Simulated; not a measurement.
Results of a calculation; reference values are marked as such.
Neutral hassium, configuration [Rn] 5f14 6d6 7s2.

Level of theory: Dirac Kohn-Sham, PBEsol, spin-unpolarised, spherical densities, point nucleus; open shells fill j = l - 1/2 first (a radial shooting solver on a logarithmic mesh with Libxc functionals).

Energy parts (hartree):
part                        energy
total                  -42955.1197
kinetic                 59988.6042
electron-nucleus      -117794.5476
Hartree                 15495.5951
exchange-correlation     -644.7714

Orbitals (lengths in bohr, moments of r in powers of bohr; <r^-3> diverges for s and p1/2):
| orbital | occ. | eigenvalue (hartree) | <r^-3> | <r^4> | <1/r> |
|---|---|---|---|---|---|
| 1s1/2 | 2 | -6410.610 | - | 7.722e-08 | 173.8 |
| 2s1/2 | 2 | -1279.618 | - | 9.528e-06 | 45.83 |
| 2p1/2 | 2 | -1238.239 | - | 5.142e-06 | 45.49 |
| 2p3/2 | 4 | -912.5526 | 64310 | 0.00001386 | 27.52 |
| 3s1/2 | 2 | -338.8442 | - | 0.0003425 | 16.13 |
| 3p1/2 | 2 | -320.4392 | - | 0.0002819 | 15.95 |
| 3p3/2 | 4 | -242.3138 | 17170 | 0.0005766 | 11.15 |
| 3d3/2 | 4 | -215.8771 | 3103 | 0.0003498 | 11.06 |
| 3d5/2 | 6 | -201.9853 | 2132 | 0.0004211 | 10.30 |
| 4s1/2 | 2 | -94.48821 | - | 0.006506 | 6.858 |
| 4p1/2 | 2 | -85.91115 | - | 0.006384 | 6.716 |
| 4p3/2 | 4 | -63.98314 | 4939 | 0.01187 | 5.083 |
| 4d3/2 | 4 | -51.27857 | 867.1 | 0.01142 | 4.916 |
| 4d5/2 | 6 | -47.62095 | 575.2 | 0.01331 | 4.646 |
| 4f5/2 | 6 | -30.90359 | 154.4 | 0.01130 | 4.426 |
| 4f7/2 | 8 | -29.84459 | 140.9 | 0.01213 | 4.325 |
| 5s1/2 | 2 | -23.39805 | - | 0.09783 | 3.146 |
| 5p1/2 | 2 | -19.71723 | - | 0.1096 | 3.021 |
| 5p3/2 | 4 | -13.62811 | 1362 | 0.2053 | 2.387 |
| 5d3/2 | 4 | -8.45324 | 212.3 | 0.2857 | 2.178 |
| 5d5/2 | 6 | -7.57949 | 137.6 | 0.3383 | 2.066 |
| 6s1/2 | 2 | -3.82429 | - | 1.951 | 1.355 |
| 6p1/2 | 2 | -2.60181 | - | 2.820 | 1.230 |
| 5f5/2 | 6 | -1.61565 | 25.02 | 0.9807 | 1.647 |
| 6p3/2 | 4 | -1.47923 | 231.0 | 6.634 | 0.9541 |
| 5f7/2 | 8 | -1.45086 | 22.28 | 1.103 | 1.602 |
| 7s1/2 | 2 | -0.28118 | - | 123.3 | 0.4577 |
| 6d3/2 | 4 | -0.22162 | 17.96 | 43.61 | 0.6519 |
| 6d5/2 | 2 | -0.15271 | 10.24 | 69.70 | 0.5923 |

The highest occupied level is 6d5/2 at -4.155 eV. For comparison, the ionisation energy in NIST's Atomic Spectra Database is 7.6 eV (semi-empirical). In exact Kohn-Sham theory the highest level is minus the ionisation energy, but local and semilocal functionals leave it too shallow, through self-interaction and a potential that decays too fast; potentials with the right tail come closer.

Beside tabulated values, note that spin-unpolarised runs miss the spin-polarisation part of the exchange energy of open shells.

The run behind this took 3.1 s of wall time on one thread (processor not recorded).
